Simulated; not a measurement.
Reaction (formal exchange of groups at the Sn–C bond): `[BH2][SnH2][C]#C` + `CCCO` → `[BH2][SnH2][OH]` + `C#CCCC`

Isolated molecules relaxed with PBE0-D4/def2-TZVP; ΔE leaves out vibrations. CBS: MP2 limit from def2 TZ/QZ plus the TZ coupled-cluster correction, frozen cores. Functionals use def2-TZVPP. B3LYP here is the variant with VWN-RPA as its local correlation; programs differ in this. def2 core potentials past Kr. For Sn outer-core shells are correlated without core-valence functions, which leaves a few kJ/mol of doubt a bond. One conformer a species, not always the lowest.

`[BH2][SnH2][C]#C`:

Cartesian coordinates in Å:
```
B 0.248 1.987 0.505
Sn -0.904 0.133 -0.008
C 0.378 -1.481 -0.351
C 1.145 -2.393 -0.543
H -0.335 3.004 0.729
H 1.439 1.977 0.558
H -1.835 0.319 -1.427
H -1.955 -0.346 1.251
H 1.818 -3.202 -0.714
```

`CCCO`:

Z-matrix (Å, degrees):
```
C
C 1 1.519
H 1 1.094 2 111.3
H 1 1.092 2 111.4 3 120.2
H 1 1.093 2 111.1 3 -119.8
C 2 1.516 1 112.3 3 59.4
H 2 1.097 1 109.7 3 -61.9
H 2 1.094 1 110.5 3 -179.1
O 6 1.412 2 113.3 1 177.5
H 6 1.101 2 109.8 1 -57.8
H 6 1.094 2 109.9 1 59.5
H 9 0.961 6 108.2 2 59.3
```

`[BH2][SnH2][OH]`:

Z-matrix (Å, degrees):
```
Sn
O 1 1.979
B 1 2.246 2 110.8
H 1 1.705 2 101.6 3 -123.1
H 1 1.718 2 107.1 3 122.3
H 2 0.959 1 112.8 3 -47.1
H 3 1.194 1 120.6 2 -169.4
H 3 1.194 1 120.8 2 11.5
```

`C#CCCC`:

```xyz
13

C    -0.264   -1.702    2.479
C    -0.205   -0.791    1.700
C    -0.129    0.291    0.734
C     0.117   -0.196   -0.695
C     0.192    0.954   -1.682
H    -0.318   -2.506    3.174
H     0.671    0.980    1.029
H    -1.059    0.870    0.769
H    -0.684   -0.886   -0.976
H     1.044   -0.776   -0.716
H     0.368    0.593   -2.698
H    -0.737    1.530   -1.691
H     1.005    1.641   -1.429
```

```json
{"level": "PBE-D4", "ΔE (kcal/mol)": "-16.4"}
{"level": "r2SCANh-D4", "ΔE (kcal/mol)": "-16.1"}
{"level": "B3LYP", "ΔE (kcal/mol)": "-16.0"}
{"level": "RPA@PBE/def2-TZVPP", "ΔE (kcal/mol)": "-11.6"}
{"level": "CCSD(T)/def2-SVP", "ΔE (kcal/mol)": "-12.4"}
{"level": "MP2/def2-TZVPP", "ΔE (kcal/mol)": "-14.7"}
{"level": "HF/def2-QZVPP", "ΔE (kcal/mol)": "-13.9"}
{"level": "SCS-MP2/def2-QZVPP", "ΔE (kcal/mol)": "-15.4"}
```

(1) What does CCSD(T)/CBS give? (An estimate is asked.)

Largest T1 diagnostic among the species: 0.014.

Answers

(1) Computed: -15.2 kcal/mol. The listed levels differ from it by -1.2, -0.9, -0.8, 3.6, 2.8, 0.5, 1.3, -0.2 kcal/mol.

From PBE to PBE0 (25 % exact exchange), in def2-TZVPP and without D4, ΔE moves by +0.9 kcal/mol. At CCSD(T), def2-SVP lies +2.8 kcal/mol from the extrapolated value and def2-TZVPP +2.1 kcal/mol.

CCSD(T)/CBS has its own doubt, a few kJ/mol and more with outer-core shells, so smaller differences from it don't rank the levels.

Wall-clock times of runs on species here (8 to 13 atoms): PBE-D4/def2-TZVPP single point (4 runs), 2 to 2.8 s each; PBE0-D4/def2-TZVPP single point (4 runs), 1.8 to 3 s each; CCSD(T)/def2-SVP single point (4 runs), 2.5 to 6 s each; PBE0-D4/def2-TZVP relaxation (4 runs), 17 to 23 s each; CCSD(T)/def2-TZVPP single point (4 runs), 57 s to 2.9 min each; PBE0-D4/def2-TZVP vibrational analysis (4 runs), 72 s to 2.6 min each. They ran on 2 to 4 threads of Arm Neoverse V1 or Arm Neoverse V2 (where recorded). Some hosts were shared with other jobs. The program was a development build.
